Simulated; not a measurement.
Reactions of FGeH5Si, SMILES `[F][GeH2][SiH3]`.

Computed with an electronic-structure code on PBE0-D4/def2-TZVP structures; ΔE is electronic, products minus reactants. CCSD(T)/CBS is the MP2 limit (def2-TZVPP, def2-QZVPP) plus CCSD(T) − MP2 in def2-TZVPP, frozen cores. This one scheme is used for every species. Double bonds are as drawn, so ΔE can hold a change between cis and trans. Functionals use def2-TZVPP. Elements past krypton have def2 core potentials. For Ga, Ge, In outer-core shells are correlated without core-valence functions, which leaves a few kJ/mol of doubt a bond. Scalar relativity is left out up to krypton. One conformer a species, not always the lowest.

| reaction | CCSD/CBS(def2) (kJ/mol) | r2SCAN-D4 (kJ/mol) | ωB97M-V (kJ/mol) | ωB97X-V (kJ/mol) |
| --- | --- | --- | --- | --- |
| `[F][GeH2][SiH3]` + H₂O → `[OH][GeH2][SiH3]` + H–F | 35 | 38 | 38 | 39 |
| `[F][GeH2][SiH3]` → `F[SiH2][GeH3]` | -74 | -69 | -69 | -65 |
| `[F][GeH2][SiH3]` + `BO[C](=O)[GeH3]` → `BO[SiH2][GeH2][F]` + `O=[CH][GeH3]` | -71 | -57 | -62 | -58 |
| `[F][GeH2][SiH3]` + `C=C[CH2][InH2]` → `C=C[CH2][GeH2][F]` + `[SiH3][InH2]` | -25 | -18 | -27 | -29 |
| `[F][GeH2][SiH3]` + `O[SiH2]/C=[CH]\[GeH2][OH]` → `O[SiH2]/C=C/[SiH3]` + `[OH][GeH2][GeH2][F]` | -12 | -14 | -14 | -12 |
| `[F][GeH2][SiH3]` + `[SiH3][GeH2][SiH3]` → `[SiH3][GeH2][SiH2][GeH2][SiH3]` + H–F | 15 | 21 | 24 | 28 |
| `[F][GeH2][SiH3]` + `[CH3][GaH][S]S` → `[CH3][GaH][GeH2][F]` + `[SiH3]SS` | 24 | 26 | 20 | 24 |
| `[F][GeH2][SiH3]` + `BOCO` → `BOCO[SiH3]` + `[F][GeH3]` | -71 | -64 | -70 | -69 |
| `[F][GeH2][SiH3]` + `CS[SiH]1CC1` → `C[S][GeH2][SiH3]` + `F[SiH]1CC1` | -66 | -58 | -60 | -57 |
| `[F][GeH2][SiH3]` + `C[SiH2][AlH][OH]` → `C[SiH2][GeH2][F]` + `[OH][AlH][SiH3]` | -7 | -7 | -7 | -7 |

(1) Give the CCSD(T)/CBS values in the same order. (Best estimate.)

Largest T1 diagnostic: 0.015, for `BO[C](=O)[GeH3]`.

## Answers

(1) Computed: 33, -73, -67, -19, -10, 9, 25, -69, -64, -7 kJ/mol.

Wall times of runs on species here (2 to 17 atoms): CCSD(T)/def2-QZVPP single point (2 runs), 0.75 to 1.4 s each on 2 threads; wB97X-V/def2-TZVPP single point (28 runs), 0.4 to 11 s each on 2 to 4 threads, plus one NVIDIA H100 GPU for 2 of the runs; MP2/def2-QZVPP single point (26 runs), 4.8 to 38 s each on 2 to 4 threads, plus one NVIDIA H100 GPU for 2 of the runs; PBE0-D4/def2-TZVP vibrational analysis (21 runs), 0.8 s to 3.7 min each on 2 to 4 threads. They ran on various AMD EPYC, Arm Neoverse and Intel Xeon processors (where recorded). Some hosts and some GPUs were shared, so the times are rough. The program was a development build.
